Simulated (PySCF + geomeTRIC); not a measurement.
A geometry relaxed with B3LYP-D3(BJ)/def2-TZVP in PySCF + geomeTRIC, charge 0, multiplicity 2:

```xyz
4

Sn     0.0021     0.0000     0.4385
H     -0.5879     1.5116    -0.1430
H     -1.0162    -1.2643    -0.1412
H      1.6020    -0.2472    -0.1534
```

Q: Write the SMILES and the bond lengths and angles.

A: `[SnH3]`
Bonded distances (Å): Sn1–H2 1.724, Sn1–H3 1.724, Sn1–H4 1.724. Bond angles (°): H2–Sn1–H3 109.1, H2–Sn1–H4 109.1, H3–Sn1–H4 109.1.
